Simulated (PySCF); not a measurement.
Does the answer move with the share of exact exchange?

Species: C2H6O2Si.
InChI=1S/C2H6O2Si/c1-2-5(3)4/h2-5H,1H2

Torsions of this conformer, `[CH2:1]=[CH:2][SiH:3]([OH:4])[OH:5]`: C1–C2–Si3–O4 0°, H–O4–Si3–C2 -90°, H–O5–Si3–C2 -178°.

PySCF, pcSseg-2 basis, density fitting, gas phase, PBE0-D3(BJ)/def2-SVP geometry. One functional is left out:

```
functional  exact exchange (%)  HOMO energy (eV)  LUMO energy (eV)  dipole moment (D)
     B97-D                   0             -6.83             -1.49              1.670
      BLYP                   0             -6.74             -1.49              1.685
      BP86                   0             -6.98             -1.69              1.669
       LDA                   0             -7.01             -1.85              1.748
      OPBE                   0             -6.83             -1.50              1.617
       PBE                   0             -6.88             -1.63              1.662
     B3LYP                  20             -7.82             -0.86              1.775
     B97-2                  21             -7.79             -0.66              1.748
  mPW1PW91                  25             -8.07             -0.64              1.767
 BHandHLYP                  50             -9.00              0.37              1.878
```

Problem. Predict the row of PBE0 (25 % exact exchange) by straight lines through the other rows, and check it.

Solution. 
| property | line | computed | computed − line | mPW1PW91 (25 %), for comparison |
| --- | --- | --- | --- | --- |
| HOMO energy (eV) | -7.98 | -8.06 | -0.08 | -8.07 |
| LUMO energy (eV) | -0.61 | -0.64 | -0.03 | -0.64 |
| dipole moment (D) | 1.776 | 1.766 | -0.010 | 1.767 |

Problem. Which of these properties follows the share of exact exchange most closely, and which least?

Solution. Most closely the HOMO energy, least the dipole moment; the correlations over the tabulated rows are HOMO energy -0.993, LUMO energy 0.986, dipole moment 0.903. The HOMO energy moves by -0.435 eV for every 10 %. Functionals with the same share still differ in their other parts: at 0 % BLYP and LDA differ by 0.27 eV in it.

Run times: 11 timed runs behind this (inputs of 11 atoms) needed 13 to 40 s of wall time each (median 33 s), on one thread of AMD EPYC 9R45 or Arm Neoverse V1. For example: BHandHLYP/pcSseg-2 NMR shielding, 13 s; B97-2/pcSseg-2 NMR shielding, 14 s; B3LYP/pcSseg-2 NMR shielding, 26 s; PBE/pcSseg-2 NMR shielding, 38 s; BP86/pcSseg-2 NMR shielding, 40 s; B97-D/pcSseg-2 NMR shielding, 40 s. This isn't a like-for-like benchmark. The hosts were shared with other jobs, which can slow a run.
